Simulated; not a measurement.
Results of a calculation; reference values are marked as such.
The dubnium ion Db+, 104 electrons, occupied as [Rn] 5f14 6d2 7s1 6f1 (not the ground configuration). Code: a radial shooting solver on a logarithmic mesh with Libxc functionals. Model: Dirac Kohn-Sham, PBEsol, spin-unpolarised, spherical densities, point nucleus; open shells fill j = l - 1/2 first.

Unscreened Slater integrals over Kohn-Sham orbitals (eV). Large and small components are both included. Empty in this configuration: 6d5/2.

| integral | value |
|---|---|
| F0(6f5/2,6f5/2) | 2.9996 |
| F2(6f5/2,6f5/2) | 1.6117 |
| F4(6f5/2,6f5/2) | 1.0617 |
| F0(6f5/2,6d3/2) | 3.8262 |
| F2(6f5/2,6d3/2) | 0.58899 |
| G1(6f5/2,6d3/2) | 0.24852 |
| G3(6f5/2,6d3/2) | 0.14871 |
| F0(6f5/2,7s1/2) | 3.7993 |
| G3(6f5/2,7s1/2) | 0.31639 |
| F0(6f5/2,5f7/2) | 3.8546 |
| F2(6f5/2,5f7/2) | 0.14341 |
| F4(6f5/2,5f7/2) | 0.026896 |
| G2(6f5/2,5f7/2) | 0.015015 |
| G4(6f5/2,5f7/2) | 0.011497 |
| G6(6f5/2,5f7/2) | 0.0089353 |
| F0(6f5/2,6d5/2) | 3.8210 |
| F2(6f5/2,6d5/2) | 0.64795 |
| F4(6f5/2,6d5/2) | 0.24944 |
| G1(6f5/2,6d5/2) | 0.30600 |
| G3(6f5/2,6d5/2) | 0.18185 |
| G5(6f5/2,6d5/2) | 0.12647 |
| F0(6d3/2,6d3/2) | 11.675 |
| F2(6d3/2,6d3/2) | 6.1610 |
| F0(6d3/2,7s1/2) | 9.7949 |
| G2(6d3/2,7s1/2) | 3.6156 |
| F0(6d3/2,5f7/2) | 14.623 |
| F2(6d3/2,5f7/2) | 4.4315 |
| G3(6d3/2,5f7/2) | 1.6483 |
| G5(6d3/2,5f7/2) | 1.2659 |
| F0(6d3/2,6d5/2) | 11.311 |
| F2(6d3/2,6d5/2) | 5.9503 |
| G2(6d3/2,6d5/2) | 5.9286 |
| G4(6d3/2,6d5/2) | 3.9290 |
| F0(7s1/2,7s1/2) | 8.8189 |
| F0(7s1/2,5f7/2) | 11.168 |
| G3(7s1/2,5f7/2) | 0.57356 |
| F0(7s1/2,6d5/2) | 9.6090 |
| G2(7s1/2,6d5/2) | 3.9124 |
| F0(5f7/2,5f7/2) | 27.042 |
| F2(5f7/2,5f7/2) | 13.517 |
| F4(5f7/2,5f7/2) | 8.8871 |
| F6(5f7/2,5f7/2) | 6.5525 |
| F0(5f7/2,6d5/2) | 13.852 |
| F2(5f7/2,6d5/2) | 3.9319 |
| F4(5f7/2,6d5/2) | 1.9431 |
| G1(5f7/2,6d5/2) | 1.6770 |
| G3(5f7/2,6d5/2) | 1.3580 |
| G5(5f7/2,6d5/2) | 1.0514 |
| F0(6d5/2,6d5/2) | 10.984 |
| F2(6d5/2,6d5/2) | 5.7941 |
| F4(6d5/2,6d5/2) | 3.8364 |

Cost: the calculation behind this took 0.31 s of wall time on one thread of Intel Xeon Platinum 8488C. The host was shared with other jobs, which can slow a run.
